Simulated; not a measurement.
Several starts with the same atoms were relaxed. Disilylmethane, drawn as [SiH3]C[SiH3]. Multiplicity 1 throughout.

Each start was first relaxed at a cheaper level, as named. Atoms are numbered as in this geometry, which is close to start A:

```xyz
11

Si     1.4379     0.7075     0.0014
C      0.2274    -0.7219    -0.1297
Si    -1.5798    -0.2570     0.0795
H      2.8353     0.2378    -0.1662
H      1.1518     1.7170    -1.0467
H      1.3169     1.3602     1.3277
H      0.4859    -1.4708     0.6256
H      0.3556    -1.2008    -1.1056
H     -1.9763     0.7320    -0.9521
H     -1.8009     0.3449     1.4168
H     -2.4538    -1.4489    -0.0506
```
Charge 0, spin multiplicity 1.

Level of theory: frozen-core MP2/def2-TZVP, restricted as run.

```tsv
	start	first stationary point	final structure	point group; torsions Si1-C2-Si3-H9, H4-Si1-C2-Si3 (°)	ΔE (kcal/mol)
A	reference geometry (rough xTB geometry); pre-relaxed with B3LYP (VWN5)/def2-TZVP	minimum	same bonds	C2v; 59, 180	0.0
B	flat 2D drawing taken as the geometry; pre-relaxed with B3LYP (VWN5)/def2-TZVP	saddle of order 4 (D2h; mode on H; against the end: C–Si 2.00 against 1.88 Å; sorted bond angles differing by up to 73°)	same bonds	C2v; 60, -60	0.0
C	torsions set: Si1-C2-Si3-H9 = -60 deg, H4-Si1-C2-Si3 = 120 deg; pre-relaxed with B3LYP (VWN5)/def2-TZVP	first-order saddle (Cs; mode on H; against the end: another conformation, H–Si–C–Si torsions 0/60/120/180° against 60/180°)	same bonds	C2v; -60, 180	0.0
```

A symmetric start tends to keep its symmetry and may stop on a saddle point; such points were followed down their imaginary modes. ΔE is the electronic energy of the final structure above the lowest one found. Bonds are judged by distance (1.2 times the sum of covalent radii, 1.32 for bridging hydrogen, 1.5 where pieces are held stiffly; atoms across a flat four-ring of two O, N, S or halogen bridges, and doubly bridged s-block atoms, are not joined). These are local relaxations, not a global search.
